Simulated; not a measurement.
Someone proposes this structure and relaxes it. Ga2(mu-H)2H4 (intended: two bridging and four terminal hydrogens), every atom displaced at random, sigma 0.30 A.

```xyz
8

Ga     1.2884     0.4735     0.1284
Ga    -1.2186     0.0535    -0.0022
H     -0.2352     0.8841    -0.0850
H      2.0635     0.1910     2.0018
H      1.8941     0.2589    -1.8079
H      0.2073    -1.5614    -0.6746
H     -1.9107    -0.1372     1.3592
H     -2.0888    -0.1625    -0.9198
```
Charge 0, spin multiplicity 1.

Method: PBE0/def2-TZVP, restricted.

After 9 energy evaluations the energy has fallen by 6.15 eV and it returns to the intended doubly bridged structure. Against the start: Newly counted as bonds: Ga1–H4 (2.05 → 1.55 Å), Ga1–H5 (2.04 → 1.55 Å), Ga1–H6 (2.44 → 1.75 Å), Ga2–H6 (2.26 → 1.75 Å). The end point (D2h): minimum.

Final geometry:
```xyz
8

Ga     1.2854     0.1560    -0.0439
Ga    -1.2852    -0.1557     0.0439
H     -0.1396     1.1725     0.0761
H      1.9929     0.1497     1.3402
H      1.8765     0.3194    -1.4726
H      0.1395    -1.1725    -0.0770
H     -1.8756    -0.3195     1.4726
H     -1.9939    -0.1499    -1.3394
```

Bonds are judged by distance (1.2 times the sum of covalent radii, 1.32 for bridging hydrogen, 1.5 where pieces are held stiffly; atoms across a flat four-ring of two O, N, S or halogen bridges, and doubly bridged s-block atoms, are not joined).
